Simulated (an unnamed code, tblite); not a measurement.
Cost and result up the ladder for Ta(NEt)F3 (C₂H₅F₃NTa) (12 atoms). The state is a singlet with charge 0. Geometry: PBE-D4/def2-SVP.

```xyz
12

Ta    1.151    1.559   -1.072
N    -0.054    0.622   -0.172
C    -0.983   -0.190    0.551
C    -0.478   -1.621    0.757
H    -1.194    0.282    1.538
H    -1.957   -0.208    0.007
H    -1.221   -2.222    1.319
H    -0.296   -2.118   -0.218
H     0.473   -1.624    1.327
F     0.440    3.311   -1.259
F     1.375    0.683   -2.743
F     2.743    1.527   -0.035
```

The unnamed code on 4 threads of Arm Neoverse V1 on a shared host; xTB runs through tblite. Times are rough, summed over both states, and most runs start from the orbitals of an earlier one. PBE-QIDH/def2-TZVP serves as the yardstick here, not as an exact answer. Differences are given only for rows in sets of like size (and for xTB, whose basis is part of the method), since another set adds its own error. The other state is a triplet at its own geometry.

In the def2 sets Ta takes a core potential; there is no spin–orbit coupling. The xTB rows come from tblite. Correlated methods freeze 6 core orbitals; core or outer-core shells of Ta are correlated, in sets that lack core-valence functions. The rows differ in basis, and correlated rows in double-zeta sets carry the largest basis error.

Second-order perturbation terms are unreliable where d shells bring near-degenerate states, and here MP2/def2-TZVP lies more than 0.4 eV from the median of the functionals without such a term.

Correlated methods converge slowly with the basis, most of all in double-zeta sets (MP2 moves by 0.11 eV from def2-SVP to def2-TZVP here).

xTB has no spin-polarisation term.

```json
{"level": "GFN2-xTB", "functions": "38"}
{"level": "GFN1-xTB", "functions": "43"}
{"level": "PBE-D4/def2-TZVP", "functions": "256", "wall time": "9.4 s"}
{"level": "MP2/def2-TZVP", "functions": "256", "wall time": "16 s"}
{"level": "HF/def2-TZVP", "functions": "256", "wall time": "18 s"}
{"level": "PBE0-D4/def2-TZVP (with forces)", "functions": "256", "wall time": "22 s"}
{"level": "r2SCAN-D4/def2-TZVP", "functions": "256", "wall time": "23 s"}
{"level": "PBE-QIDH/def2-TZVP", "functions": "256", "wall time": "28 s"}
{"level": "CCSD(T)/def2-SVP", "functions": "141", "wall time": "5.7 min"}
```

Problem. Estimate what each level gives for the triplet − singlet (eV).

Solution. 
| level | triplet − singlet (eV) | difference from PBE-QIDH/def2-TZVP (eV) | remarks |
| --- | --- | --- | --- |
| GFN2-xTB | 1.75 | -1.30 | – |
| GFN1-xTB | 2.81 | -0.24 | – |
| PBE-D4/def2-TZVP | 2.87 | -0.19 | – |
| MP2/def2-TZVP | 3.76 | 0.71 | test for broken spin undecided (singlet) |
| HF/def2-TZVP | 1.55 | -1.50 | – |
| PBE0-D4/def2-TZVP (with forces) | 2.76 | -0.29 | – |
| r2SCAN-D4/def2-TZVP | 2.66 | -0.39 | – |
| PBE-QIDH/def2-TZVP | 3.05 | 0.00 | test for broken spin undecided (singlet) |
| CCSD(T)/def2-SVP | 2.96 | – | – |
